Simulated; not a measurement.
Reactions of C₂H₆AlNO (`[CH3][AlH][C](=N)O`).

Computed with an electronic-structure code on PBE0-D4/def2-TZVP structures; ΔE is electronic, products minus reactants. CCSD(T)/CBS adds triple-zeta CCSD(T) − MP2 to the extrapolated MP2 energy (def2 sets, frozen cores). This one scheme is used for every species. Functionals use def2-TZVPP. Elements past krypton have def2 core potentials. For Sn, Te outer-core shells are correlated without core-valence functions, which leaves a few kJ/mol of doubt a bond. Each species was taken in one conformer, which may not be the lowest.

```
                                                                 reaction  B2PLYP (kJ/mol)  r2SCAN-D4 (kJ/mol)  CCSD(T)/CBS(def2) (kJ/mol)
  `[CH3][AlH][C](=N)O` + `[F][Sn][SH]` → `C[S][Sn][F]` + `N=[C](O)[AlH2]`               59                  62                          59
                       `[CH3][AlH][C](=N)O` + H₂ → `N=CO` + `[CH3][AlH2]`              -22                 -15                         -16
                 `[CH3][AlH][C](=N)O` + H₂Te → `[CH3][AlH][TeH]` + `N=CO`             -128                -132                        -131
                  `[CH3][AlH][C](=N)O` + HCl → `N=C(O)Cl` + `[CH3][AlH2]`               51                  44                          58
                `[CH3][AlH][C](=N)O` + `NBO` → `[CH3][AlH][O]BN` + `N=CO`             -152                -149                        -146
     `[CH3][AlH][C](=N)O` + `C[SiH2]N` → `[CH3][AlH][NH][SiH2]C` + `N=CO`             -113                -114                        -112
                 `[CH3][AlH][C](=N)O` + `NCF` → `CNCF` + `N=[C](O)[AlH2]`               75                  80                          77
`[CH3][AlH][C](=N)O` + `[SiH3][SnH3]` → `[CH3][AlH][SnH2][SiH3]` + `N=CO`              -48                 -51                         -53
```

Largest T1 diagnostic: 0.016, for `[F][Sn][SH]`.

Wall-clock times of runs on species here (2 to 15 atoms): PBE0-D4/def2-TZVPP single point (19 runs), 0.05 to 4.6 s each; r2SCAN-D4/def2-TZVPP single point (19 runs), 0.2 to 7 s each; PBE0-D4/def2-TZVP relaxation (19 runs), 0.15 s to 3.1 min each; CCSD(T)/def2-TZVPP single point (19 runs), 0.1 s to 5.9 min each; PBE0-D4/def2-TZVP vibrational analysis (16 runs), 0.15 s to 2.4 min each. They ran on 2 to 4 threads of various AMD EPYC, Arm Neoverse and Intel Xeon processors (where recorded). Some hosts were shared, so the times are rough. The program was a development build.
